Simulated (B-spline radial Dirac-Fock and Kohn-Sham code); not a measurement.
**Two-hole binding energies of Ac²¹⁺**

System: actinium as Ac²¹⁺ in the configuration [Xe] 4f14.

Calculated with a radial atomic solver, using Dirac-Fock energy differences between relaxed states, corrected for Breit and QED terms. U is the two-hole binding energy less the two single-hole energies, the effective repulsion of the holes after relaxation. Each two-hole energy is an average over J within one jj subconfiguration.

| holes | E(a) (eV) | E(b) (eV) | E(ab) (eV) | U (eV) |
| --- | --- | --- | --- | --- |
| 1s⁻¹ 2p1/2⁻¹ | 107250.7 | 19579.5 | 127433.7 | 603.6 |
| 1s⁻¹ 2p3/2⁻¹ | 107250.7 | 16366.8 | 124068.2 | 450.8 |
| 1s⁻¹ 3p3/2⁻¹ | 107250.7 | 4407.5 | ? | ? |
| 1s⁻¹ 3d3/2⁻¹ | 107250.7 | 3858.3 | 111265.5 | 156.5 |
| 2p1/2⁻² | 19579.5 | 19579.5 | 39579.1 | 420.1 |
| 2s⁻¹ 2p3/2⁻¹ | 20348.7 | 16366.8 | 36996.2 | 280.8 |
| 2p3/2⁻² | 16366.8 | 16366.8 | 33052.8 | 319.3 |
| 2p3/2⁻¹ 3d5/2⁻¹ | 16366.8 | 3707.4 | 20217.4 | 143.3 |
| 3p1/2⁻¹ 3p3/2⁻¹ | 5149.2 | 4407.5 | 9660.4 | 103.7 |
| 3d3/2⁻¹ 3d5/2⁻¹ | 3858.3 | 3707.4 | 7683.2 | 117.5 |
| 4d3/2⁻² | 1149.7 | 1149.7 | 2352.4 | 53.0 |
| 4f5/2⁻² | 786.3 | 786.3 | 1626.2 | 53.7 |
| 4f5/2⁻¹ 4f7/2⁻¹ | 786.3 | 777.4 | 1618.3 | 54.6 |
| 4f7/2⁻² | 777.4 | 777.4 | 1608.4 | 53.5 |

Problem. Give the missing two-hole energy and U.

Solution. E(ab) = 111818.8 eV and U = 160.6 eV.
